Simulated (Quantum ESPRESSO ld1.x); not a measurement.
Results of a calculation; reference values are marked as such.
Problem. The uranium ion U61+, 31 electrons, occupied as [Ar] 3d10 4s2 4p1. Level of theory: scalar-relativistic Kohn-Sham, LDA (Slater exchange, Perdew-Zunger correlation), spin-polarised, spherical densities, point nucleus; open shells are filled with parallel spins first (ld1.x of Quantum ESPRESSO 7.5). Some entries of the table are withheld. Estimate them.

| orbital | occ. | eigenvalue (hartree) | <1/r> (bohr^-1) |
|---|---|---|---|
| 1s up | 1 | -4401.33 | 123.0 |
| 1s down | 1 | -4401.27 | 123.0 |
| 2s up | 1 | -932.485 | 29.02 |
| 2s down | 1 | -932.447 | 29.02 |
| 2p up | 3 | -797.602 | 24.20 |
| 2p down | 3 | -797.553 | 24.20 |
| 3s up | 1 | -329.579 | 10.89 |
| 3s down | 1 | -329.523 | 10.89 |
| 3p up | 3 | -291.708 | 9.546 |
| 3p down | 3 | -291.644 | 9.548 |
| 3d up | 5 | -260.481 | 8.860 |
| 3d down | 5 | -260.425 | 8.861 |
| 4s up | 1 | -162.757 | (1) |
| 4s down | 1 | -162.487 | (2) |
| 4p up | 1 | -148.441 | 4.857 |
| 4p down | 0 | -148.166 | 4.859 |
| 4d up | 0 | -136.022 | 4.543 |
| 4d down | 0 | -135.760 | 4.546 |
| 5s up | 0 | -96.7372 | 3.198 |
| 5s down | 0 | -96.5902 | 3.193 |

Solution. 
(1) 4s up <1/r> (bohr^-1): 5.367
(2) 4s down <1/r> (bohr^-1): 5.371

Timing: the run behind this needed 0.73 s of wall time on one thread (processor not recorded).
